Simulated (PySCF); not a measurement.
Job file and geometry (Å, from GFN2-xTB) of an NMR shielding run on `F[Si@H]([C@@H]([SiH2]C)Br)C`, C$_{3}$H$_{10}$BrFSi$_{2}$, GIAO PBE0/pcSseg-1 NMR shielding, non-relativistic, gas phase (PySCF 2.14.0, density-fitted response routines); density fitting, a coarse starting grid and PySCF grid level 2 are the driver's defaults:

```
$ OMP_NUM_THREADS=1 python probes_run.py task.json out

{"job": {"kind": "nmr", "xc": "PBE0", "basis": "pcSseg-1"}, "charge": 0, "multiplicity": 1}
C      2.545281     0.940001    -0.102908
Si     1.810632    -0.794326    -0.258146
C     -0.060987    -0.657876    -0.640394
Br    -0.702712    -2.513575    -0.888400
Si    -1.193499     0.122634     0.672470
C     -2.972138     0.285497     0.059103
F     -0.603391     1.613672     0.920113
H      3.587086     0.883982     0.194669
H      2.502271     1.479238    -1.044765
H      2.017833     1.530634     0.639298
H      2.417871    -1.538473    -1.368478
H      1.932851    -1.558590     0.987904
H     -0.217033    -0.195485    -1.614925
H     -1.041896    -0.554262     1.951351
H     -3.025928     0.881045    -0.849424
H     -3.592782     0.772750     0.805074
H     -3.410455    -0.684834    -0.153105
```

Q: What does the program print?

A: 
```
coarse grid: 65720 points
cycle   1  E = -3372.2182653806  dE = -9.217e-01  |g| = 9.402e-01  |ddm| = 3.711e+00
cycle   2  E = -3372.1632476074  dE =  5.502e-02  |g| = 9.647e-01  |ddm| = 1.185e+00
cycle   3  E = -3372.3018099993  dE = -1.386e-01  |g| = 2.205e-01  |ddm| = 8.507e-01
cycle   4  E = -3372.3084960652  dE = -6.686e-03  |g| = 5.206e-02  |ddm| = 1.716e-01
cycle   5  E = -3372.3089661688  dE = -4.701e-04  |g| = 1.142e-02  |ddm| = 4.385e-02
cycle   6  E = -3372.3089985424  dE = -3.237e-05  |g| = 2.085e-03  |ddm| = 1.282e-02
cycle   7  E = -3372.3089994317  dE = -8.893e-07  |g| = 1.306e-03  |ddm| = 3.706e-03
final grid: 135880 points
cycle   8  E = -3372.3089452471  dE =  6.819e-07  |g| = 2.118e-03  |ddm| = 3.443e-03
cycle   9  E = -3372.3089432016  dE =  2.046e-06  |g| = 3.496e-03  |ddm| = 5.133e-03
cycle  10  E = -3372.3089464214  dE = -3.220e-06  |g| = 1.111e-04  |ddm| = 3.208e-03
cycle  11  E = -3372.3089464243  dE = -2.911e-09  |g| = 1.276e-05  |ddm| = 9.077e-05
cycle  12  E = -3372.3089464243  dE = -3.365e-11  |g| = 4.231e-06  |ddm| = 1.316e-05
converged SCF energy = -3372.3089464243

GIAO shielding tensors (ppm)
atom      isotropic    diamagn.    paramagn.     s11        s22        s33       span
  0 C      191.750     254.028     -62.279    185.651    190.969    198.629     12.977
  1 Si     380.879     880.434    -499.555    338.438    371.000    433.198     94.760
  2 C      162.094     259.922     -97.828    138.133    148.767    199.382     61.249
  3 Br    2456.982    3124.035    -667.053   2072.984   2249.571   3048.390    975.406
  4 Si     334.861     879.474    -544.613    289.302    355.893    359.388     70.086
  5 C      188.808     254.470     -65.663    182.748    186.352    197.323     14.576
  6 F      358.744     473.010    -114.266    331.904    360.571    383.758     51.853
  7 H       31.658      28.010       3.648     26.785     27.830     40.358     13.574
  8 H       31.424      31.045       0.378     27.070     29.143     38.057     10.986
  9 H       31.041      32.519      -1.478     24.994     30.842     37.289     12.295
 10 H       27.208      29.309      -2.100     22.549     26.901     32.175      9.626
 11 H       27.433      29.666      -2.233     23.641     26.905     31.752      8.111
 12 H       29.268      34.176      -4.908     23.862     27.734     36.208     12.346
 13 H       26.732      29.982      -3.250     23.953     25.139     31.103      7.150
 14 H       31.312      31.069       0.243     26.936     29.112     37.888     10.952
 15 H       31.235      28.105       3.130     26.592     27.732     39.380     12.788
 16 H       31.014      29.842       1.173     24.946     31.245     36.852     11.906
```

Relativistic effects, spin–orbit coupling among them, are left out; they matter for Br and for the light atoms bonded to it.

Size and cost of the density-fitted run: 207 basis functions, 74 s wall time on 1 thread of an Arm Neoverse N1, shared host; peak memory 0.86 GiB.
